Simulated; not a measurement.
Reactions of C$_{2}$H$_{7}$FOSi, SMILES `CO[SiH2]CF`.

Computed with an electronic-structure code on PBE0-D4/def2-TZVP structures; ΔE is electronic, products minus reactants. CCSD(T)/CBS is the MP2 limit (def2-TZVPP, def2-QZVPP) plus CCSD(T) − MP2 in def2-TZVPP, frozen cores. This one scheme is used for every species. Functionals use def2-TZVPP. B3LYP here is the variant with VWN-RPA as its local correlation; programs differ in this. Triplets are unrestricted, without spin–orbit coupling. Elements past krypton have def2 core potentials. For Ge, I outer-core shells are correlated without core-valence functions, which leaves a few kJ/mol of doubt a bond. Scalar relativity is left out up to krypton. One conformer a species, not always the lowest.

```tsv
reaction	CCSD(T)/CBS(def2) (kJ/mol)
`CO[SiH2]CF` → `C[SiH](O)CF`	?
`CO[SiH2]CF` + `[AlH2][I]` → `F[CH2][AlH][I]` + `CO[SiH3]`	8
`CO[SiH2]CF` + `O[SiH](O)[O][GeH3]` → `CO[SiH2]O[SiH](O)O` + `F[CH2][GeH3]`	-84
`CO[SiH2]CF` + `C[SiH](O)I` → `FC[SiH2]I` + `CO[SiH](C)O`	-9
`CO[SiH2]CF` + `NS` → `CO[SiH2]N` + `FCS`	-147
`CO[SiH2]CF` + H₂S → `FC[SiH2]S` + CH₃OH	?
`CO[SiH2]CF` + NH₃ → `CO[SiH2]CN` + H–F	-24
`CO[SiH2]CF` → `CO[SiH2]F` + `[CH2]` (triplet)	?
`CO[SiH2]CF` + `NB(Cl)O[SiH3]` → `CO[SiH2]O[SiH3]` + `NB(Cl)CF`	-26
`CO[SiH2]CF` → `CO[SiH3]` + `[CH]F`	384
```

**Question.** Fill in the missing values. (An estimate is asked.)

**Answer.** Computed: `CO[SiH2]CF` → `C[SiH](O)CF`: -107.2 kJ/mol; `CO[SiH2]CF` + H₂S → `FC[SiH2]S` + CH₃OH: +33.8 kJ/mol; `CO[SiH2]CF` → `CO[SiH2]F` + `[CH2]` (triplet): +207.7 kJ/mol.

Largest T1 diagnostic: 0.018, for `[CH]F`.

Wall-clock times of runs on species here (2 to 15 atoms): PBE0-D4/def2-TZVPP single point (26 runs), 0.15 to 13 s each on 2 to 4 threads, plus one NVIDIA H100 GPU for 2 of the runs; PBE0-D4/def2-TZVP vibrational analysis (18 runs), 1.2 s to 3.3 min each on 2 to 4 threads. They ran on various AMD EPYC, Arm Neoverse and Intel Xeon processors (where recorded). Some hosts and some GPUs were shared with other jobs. The program was a development build.
